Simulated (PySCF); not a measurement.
Results of a calculation; reference values are marked as such.
**SiGeH6NO2**

SiGeH6NO2 is a small molecule (built as: Si site whose three back bonds go to GeH3, OH, OH; end group NH), neutral, doublet. The structure, one conformer, was relaxed in the gas phase by PBE0-D3(BJ)/def2-SVP. No frequency run checks that it is a minimum.

SMILES: [NH][Si](O)(O)[GeH3]

Coordinates in Å:
```
Si1    -0.273   -0.416   -0.417
Ge2     0.593    1.026    1.274
O3     -1.729    0.084   -1.039
O4     -0.553   -1.899    0.269
N5      0.936   -0.291   -1.658
H6      0.735    2.466    0.746
H7     -0.368    1.041    2.479
H8      1.976    0.552    1.758
H9     -1.669    0.711   -1.767
H10    -1.338   -2.356   -0.051
H11     1.723   -0.947   -1.584
```

EPR values by unrestricted B3LYP, IGLO-III on N O Si, def2-TZVP-core on Ge, pcH-1 on H (-core: s and p functions uncontracted, three tight s functions added).

**Question.** Predict g and the largest hyperfine couplings. Where does the spin sit?

**Answer.** g = 2.0015, 2.0039, 2.0086. The spin sits on N5 (94 %, bonded to 1 Si + 1 H) by Mulliken populations.
```csv
atom,isotope,isotropic (MHz),"dipolar, principal values (MHz)"
N5,14N,25.3,"-39.1, -38.4, 77.5"
H11,1H,-53.6,"-48.0, -7.9, 55.9"
H7,1H,55.6,"-1.5, 0.0, 1.5"
Si1,29Si,26.4,"-5.6, 0.6, 4.9"
Ge2,73Ge,-23.2,"-7.2, 3.2, 4.0"
O4,17O,-7.2,"-2.8, 1.2, 1.6"
```

**Question.** How do the isotropic couplings move with BHandHLYP?

**Answer.** N5 25.3 to 34.5 MHz, H11 -53.6 to -64.0 MHz, H7 55.6 to 42.8 MHz, Si1 26.4 to 39.9 MHz.

Hyperfine couplings lack scalar relativity, which matters from Cu on.

The 2 runs behind this took 6 min in all, one thread each of Arm Neoverse V1 on a shared host, launched as `OMP_NUM_THREADS=1 python cluster_run.py task.json out`.
